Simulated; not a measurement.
Reactions of `[CH3][GaH][CH2]F`.

Computed with an electronic-structure code on PBE0-D4/def2-TZVP structures; ΔE is electronic, products minus reactants. CCSD(T)/CBS is the MP2 limit (def2-TZVPP, def2-QZVPP) plus CCSD(T) − MP2 in def2-TZVPP, frozen cores. This one scheme is used for every species. For Ga outer-core shells are correlated without core-valence functions, which leaves a few kJ/mol of doubt a bond. Scalar relativity is left out up to krypton. One conformer a species, not always the lowest.

```csv
reaction,MP2/CBS(def2) (kJ/mol)
`[CH3][GaH][CH2]F` + `FC(F)C(F)(F)C(F)F` → `FCC(F)(F)C(F)(F)C(F)F` + `[CH3][GaH2]`,12
`[CH3][GaH][CH2]F` + CH₃OH → `C[O][GaH][CH3]` + fluoromethane,-99
`[CH3][GaH][CH2]F` + `B1CS1` → `[CH3][GaH][B]1CS1` + fluoromethane,-40
`[CH3][GaH][CH2]F` + `O=CCO` → `O=CCOCF` + `[CH3][GaH2]`,32
`[CH3][GaH][CH2]F` + `CB1CS1` → `[CH3][GaH][B]1CS1` + `CCF`,0
`[CH3][GaH][CH2]F` + H₂O → `[CH3][GaH][CH2]O` + H–F,1
```

Task: Give the CCSD(T)/CBS values in the same order. (An estimate is asked.)

Result: Computed: 8, -96, -39, 28, -3, 5 kJ/mol.

Largest T1 diagnostic: 0.016, for `B1CS1`.

Wall times of runs on species here: PBE0-D4/def2-TZVP vibrational analysis (14 runs), 0.8 s to 3.7 min each. They ran on 2 to 4 threads of various AMD EPYC, Arm Neoverse and Intel Xeon processors (where recorded), plus one NVIDIA H100 GPU for 2 of the runs. Some shared hosts and GPUs; development build.
